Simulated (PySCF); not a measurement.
Constitutional and geometric isomers with formula C2H4BN. Isolated molecules, 0 K electronic values unless said otherwise. One relaxed conformer stands for each flexible species; it need not be the lowest. Strings in code marks are SMILES.

All values below come from PBE-D3(BJ)/def2-TZVP // CAM-B3LYP-D3(BJ)/def2-TZVP (PySCF). Excitations are Tamm–Dancoff values on a coarser integration grid. The basis has no diffuse functions, so Rydberg states are missing or too high.

```csv
species,T1 excitation (TDA) (eV),S1 excitation (TDA) (eV),S1 oscillator strength,HOMO–LUMO gap (eV)
`BN=C=C`,3.30,___,0.000,3.91
`CB=C=N`,0.11,0.77,0.000,0.56
`B(=C)/C=N\[H]`,2.87,3.43,___,3.39
`BNC#C`,___,___,0.214,4.52
```

Fill in the missing entries.


- `BN=C=C`, S1 excitation (TDA) (eV): 4.65
- `B(=C)/C=N\[H]`, S1 oscillator strength: 0.000
- `BNC#C`, T1 excitation (TDA) (eV): 4.06
- `BNC#C`, S1 excitation (TDA) (eV): 5.28
